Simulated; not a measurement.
Steps of a relaxation of CH$_{6}$AsCl$_{2}$Ga (`[CH3][Ga-]([Cl])([Cl])[AsH3+]`) with RKS PBE0-D4/def2-TZVP.

```sh
$ dft run in.yaml --threads 4 --pin off --events-out ev --progress --plain --max-ram 11315MiB
```

```yaml
crystal:
  periodic: [false, false, false]
  atoms:
    - {symbol: C, position_ang: [-1.339683, -0.882468, 1.163990]}
    - {symbol: Ga, position_ang: [-0.062260, -1.062887, -0.318379]}
    - {symbol: Cl, position_ang: [1.869273, -2.061116, -0.018864]}
    - {symbol: Cl, position_ang: [-0.761870, -1.173886, -2.395644]}
    - {symbol: As, position_ang: [1.019484, 1.421856, -0.587478]}
    - {symbol: H, position_ang: [-0.815390, -0.575750, 2.089637]}
    - {symbol: H, position_ang: [-2.120250, -0.139158, 0.911698]}
    - {symbol: H, position_ang: [-1.826062, -1.862615, 1.339112]}
    - {symbol: H, position_ang: [0.683640, 2.651310, 0.261625]}
    - {symbol: H, position_ang: [2.536946, 1.532859, -0.475279]}
    - {symbol: H, position_ang: [0.881673, 2.094855, -1.949818]}
basis:
  gaussian: {orbitals: def2-TZVP}
hamiltonian: {xc: pbe0, dispersion: d4}
relax: {f_tol: 0.005, max_steps: 150}
```

Positions (Å) and forces (eV/Å) along the path, 12 of 37 steps:

```xyz
11
step=1 energy=-139380.4692 eV
C    -1.340   -0.882    1.164   -0.215   -0.034    0.227
Ga   -0.062   -1.063   -0.318    0.090    0.000   -0.097
Cl    1.869   -2.061   -0.019   -0.287    0.136   -0.050
Cl   -0.762   -1.174   -2.396    0.105    0.005    0.304
As    1.019    1.422   -0.587    0.277    0.466   -0.128
H    -0.815   -0.576    2.090   -0.267   -0.153   -0.447
H    -2.120   -0.139    0.912    0.373   -0.363    0.133
H    -1.826   -1.863    1.339    0.215    0.488   -0.056
H     0.684    2.651    0.262    0.052   -0.323   -0.189
H     2.537    1.533   -0.475   -0.345   -0.054   -0.007
H     0.882    2.095   -1.950    0.002   -0.168    0.308
11
step=2 energy=-139380.5033 eV
C    -1.340   -0.885    1.164   -0.058    0.000    0.066
Ga   -0.058   -1.026   -0.308    0.012    0.025   -0.005
Cl    1.855   -2.023   -0.017   -0.023   -0.013    0.007
Cl   -0.748   -1.144   -2.369   -0.011   -0.018    0.017
As    1.032    1.415   -0.604    0.021    0.091    0.008
H    -0.830   -0.588    2.086   -0.076   -0.035   -0.116
H    -2.119   -0.154    0.922    0.098   -0.093    0.042
H    -1.816   -1.859    1.328    0.073    0.133   -0.031
H     0.679    2.613    0.250    0.016   -0.048   -0.031
H     2.533    1.515   -0.480   -0.061   -0.007   -0.008
H     0.879    2.079   -1.951    0.008   -0.034    0.050
11
step=4 energy=-139380.5055 eV
C    -1.334   -0.879    1.159    0.003    0.008   -0.001
Ga   -0.053   -1.022   -0.312    0.000    0.006    0.002
Cl    1.848   -2.036   -0.014    0.002   -0.003    0.002
Cl   -0.755   -1.158   -2.366   -0.003   -0.002   -0.003
As    1.028    1.419   -0.598   -0.001   -0.010   -0.003
H    -0.828   -0.584    2.079    0.001    0.000    0.003
H    -2.111   -0.153    0.920   -0.003    0.001    0.000
H    -1.806   -1.850    1.320    0.000   -0.006   -0.003
H     0.676    2.613    0.255   -0.002    0.000    0.003
H     2.526    1.515   -0.476    0.003    0.002    0.002
H     0.876    2.077   -1.944   -0.001    0.003   -0.001
11
step=8 energy=-139380.5057 eV
C    -1.332   -0.870    1.152   -0.008    0.006    0.010
Ga   -0.047   -1.025   -0.314   -0.005   -0.006    0.002
Cl    1.849   -2.045    0.003    0.000    0.003   -0.001
Cl   -0.745   -1.178   -2.369    0.003    0.001    0.002
As    1.029    1.413   -0.601    0.008    0.001   -0.011
H    -0.830   -0.571    2.073   -0.001   -0.003   -0.007
H    -2.108   -0.143    0.908    0.006   -0.004   -0.003
H    -1.806   -1.840    1.315    0.003    0.000   -0.002
H     0.684    2.583    0.287    0.002    0.006    0.001
H     2.528    1.518   -0.506   -0.006   -0.001    0.001
H     0.844    2.101   -1.928   -0.002   -0.002    0.008
11
step=11 energy=-139380.5057 eV
C    -1.333   -0.870    1.152   -0.002    0.001    0.002
Ga   -0.047   -1.026   -0.313   -0.002   -0.002    0.003
Cl    1.849   -2.044    0.003    0.000    0.001    0.000
Cl   -0.743   -1.178   -2.369    0.001    0.000    0.000
As    1.029    1.413   -0.601    0.002    0.002   -0.003
H    -0.831   -0.571    2.073   -0.001   -0.001   -0.003
H    -2.109   -0.143    0.907    0.003   -0.005    0.000
H    -1.807   -1.840    1.316    0.000    0.004   -0.001
H     0.687    2.584    0.288    0.002    0.003    0.002
H     2.528    1.517   -0.509   -0.002   -0.001   -0.002
H     0.841    2.102   -1.927    0.000   -0.001    0.003
11
step=12 energy=-139380.5059 eV
C    -1.338   -0.868    1.147    0.010   -0.008   -0.018
Ga   -0.044   -1.031   -0.310   -0.002    0.003    0.014
Cl    1.853   -2.042    0.022   -0.001    0.000    0.002
Cl   -0.725   -1.191   -2.370    0.000    0.000   -0.003
As    1.027    1.412   -0.600    0.012    0.033   -0.002
H    -0.838   -0.564    2.068   -0.005    0.001    0.001
H    -2.111   -0.141    0.893    0.001   -0.015    0.009
H    -1.811   -1.838    1.314   -0.005    0.017   -0.001
H     0.719    2.574    0.315    0.001   -0.016   -0.008
H     2.529    1.511   -0.550   -0.011   -0.008   -0.004
H     0.805    2.121   -1.910   -0.001   -0.007    0.010
11
step=13 energy=-139380.5063 eV
C    -1.342   -0.865    1.142    0.012   -0.008   -0.020
Ga   -0.039   -1.034   -0.307   -0.003    0.008    0.013
Cl    1.858   -2.041    0.042   -0.002    0.002    0.002
Cl   -0.706   -1.204   -2.370   -0.001   -0.003   -0.006
As    1.027    1.411   -0.602    0.007    0.049   -0.001
H    -0.847   -0.556    2.064   -0.006    0.001    0.001
H    -2.113   -0.139    0.880    0.003   -0.019    0.011
H    -1.816   -1.834    1.311   -0.005    0.019   -0.001
H     0.747    2.557    0.344    0.013   -0.030   -0.021
H     2.531    1.502   -0.592   -0.030    0.002   -0.011
H     0.766    2.146   -1.892    0.012   -0.022    0.034
11
step=18 energy=-139380.5084 eV rejected
C    -1.376   -0.870    1.121   -0.003    0.042    0.048
Ga   -0.018   -1.026   -0.274    0.014   -0.012   -0.055
Cl    1.883   -1.993    0.161   -0.013    0.007    0.005
Cl   -0.599   -1.237   -2.364    0.014    0.002    0.039
As    1.030    1.417   -0.601    0.179    0.186   -0.036
H    -0.924   -0.545    2.060    0.000   -0.012   -0.013
H    -2.154   -0.164    0.832   -0.014    0.060   -0.036
H    -1.847   -1.839    1.282    0.012   -0.080    0.006
H     0.965    2.508    0.455    0.031   -0.129   -0.156
H     2.526    1.454   -0.859   -0.264    0.005    0.047
H     0.581    2.238   -1.792    0.044   -0.069    0.151
11
step=20 energy=-139380.5124 eV
C    -1.375   -0.866    1.120   -0.012    0.013    0.015
Ga   -0.017   -1.026   -0.277    0.004    0.000   -0.010
Cl    1.881   -1.996    0.162   -0.003    0.007    0.003
Cl   -0.599   -1.242   -2.363    0.009    0.003    0.011
As    1.028    1.419   -0.599    0.049    0.031   -0.015
H    -0.922   -0.542    2.058   -0.003   -0.005   -0.010
H    -2.151   -0.158    0.827    0.003    0.008   -0.007
H    -1.841   -1.840    1.279    0.004   -0.014    0.001
H     0.969    2.506    0.452    0.018   -0.042   -0.060
H     2.515    1.451   -0.856   -0.089    0.012    0.009
H     0.578    2.238   -1.784    0.018   -0.014    0.063
11
step=25 energy=-139380.5252 eV
C    -1.420   -0.866    1.090    0.016    0.003   -0.014
Ga    0.014   -1.020   -0.231   -0.004    0.010   -0.004
Cl    1.913   -1.929    0.322   -0.004    0.011    0.009
Cl   -0.448   -1.287   -2.343   -0.006   -0.013   -0.015
As    1.026    1.417   -0.603    0.064    0.075    0.006
H    -1.019   -0.516    2.043   -0.009    0.001    0.000
H    -2.192   -0.179    0.743    0.004   -0.008    0.004
H    -1.871   -1.848    1.244   -0.002    0.004   -0.002
H     1.277    2.389    0.531    0.010   -0.052   -0.107
H     2.412    1.407   -1.201   -0.097    0.012    0.049
H     0.375    2.374   -1.574    0.027   -0.042    0.073
11
step=32 energy=-139380.5346 eV
C    -1.465   -0.873    1.052   -0.011    0.010    0.014
Ga    0.041   -1.003   -0.185    0.003   -0.008   -0.012
Cl    1.942   -1.832    0.485   -0.009    0.011   -0.004
Cl   -0.310   -1.341   -2.311    0.002    0.002    0.014
As    1.031    1.424   -0.589    0.056    0.040   -0.020
H    -1.139   -0.475    2.014   -0.003   -0.007   -0.015
H    -2.248   -0.235    0.639    0.010   -0.005    0.001
H    -1.882   -1.870    1.213    0.002    0.002    0.001
H     1.641    2.263    0.511   -0.027   -0.034   -0.076
H     2.215    1.377   -1.523   -0.068    0.026    0.062
H     0.240    2.508   -1.284    0.046   -0.037    0.034
11
step=37 energy=-139380.5354 eV
C    -1.467   -0.871    1.047    0.004   -0.002   -0.003
Ga    0.041   -1.009   -0.188   -0.002    0.000    0.001
Cl    1.945   -1.819    0.492    0.000    0.000    0.000
Cl   -0.308   -1.367   -2.309    0.000    0.000   -0.001
As    1.030    1.420   -0.592    0.001    0.003    0.000
H    -1.141   -0.465    2.006   -0.001    0.001    0.001
H    -2.249   -0.235    0.628   -0.001    0.001    0.000
H    -1.883   -1.866    1.216    0.000    0.001    0.000
H     1.656    2.238    0.509   -0.001   -0.002   -0.002
H     2.200    1.395   -1.536    0.000    0.000    0.001
H     0.240    2.521   -1.253    0.001   -0.002    0.001
```

It took 3.8 min on 4 threads of an Arm Neoverse V2 on a shared host, with 1 GiB of host memory at the peak.
